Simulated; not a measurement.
Species: the silicon ion Si2+. Configuration: [He] 2s2 2p5 3s2 3p1 (not the ground configuration). Method: Dirac Kohn-Sham, LDA (Slater exchange, Perdew-Wang correlation), spin-unpolarised, spherical densities, point nucleus; open shells are shared between the two j in proportion to 2j + 1; computed with a radial shooting solver on a logarithmic mesh with Libxc functionals.

Radial electron density D(r) = 4 pi r^2 rho(r):

```
   r/bohr * D(r) (the largest magnitude, 15.8, reaches the edge; | marks zero)
 0.004042 |*
 0.004557 |*
 0.005138 | *
 0.005793 | *
 0.006531 |  *
 0.007364 |  *
 0.008303 |   *
 0.009362 |    *
  0.01056 |      *
   0.0119 |       *
  0.01342 |         *
  0.01513 |           *
  0.01706 |             *
  0.01923 |                *
  0.02169 |                   *
  0.02426 |                      *
  0.02735 |                          *
  0.03083 |                              *
  0.03477 |                                   *
   0.0392 |                                       *
   0.0442 |                                           *
  0.04983 |                                               *
  0.05618 |                                                   *
  0.06335 |                                                     *
  0.07142 |                                                      *
  0.08053 |                                                      *
   0.0908 |                                                    *
   0.1024 |                                                 *
   0.1154 |                                             *
   0.1301 |                                         *
   0.1467 |                                     *
   0.1654 |                                 *
   0.1865 |                               *
   0.2103 |                               *
   0.2371 |                                 *
   0.2674 |                                    *
   0.3015 |                                        *
   0.3399 |                                           *
   0.3832 |                                             *
   0.4321 |                                             *
   0.4872 |                                         *
   0.5493 |                                    *
   0.6193 |                             *
   0.6983 |                      *
   0.7873 |                *
   0.8877 |           *
    1.001 |        *
    1.119 |      *
    1.262 |      *
    1.423 |      *
    1.605 |      *
    1.809 |     *
     2.04 |    *
      2.3 |   *
    2.593 |  *
    2.924 | *
    3.297 |*
    3.717 *
    4.191 *
    4.725 *
    5.327 *
    6.007 *
    6.773 *
```

D(r) has 3 maxima, at r = 0.0743, 0.399, 1.49 bohr, and minima at 0.199, 1.26 bohr, inside which lie 2.21, 9.43 electrons.

Run time: the run behind this took 0.09 s (wall time) on one thread (processor not recorded).
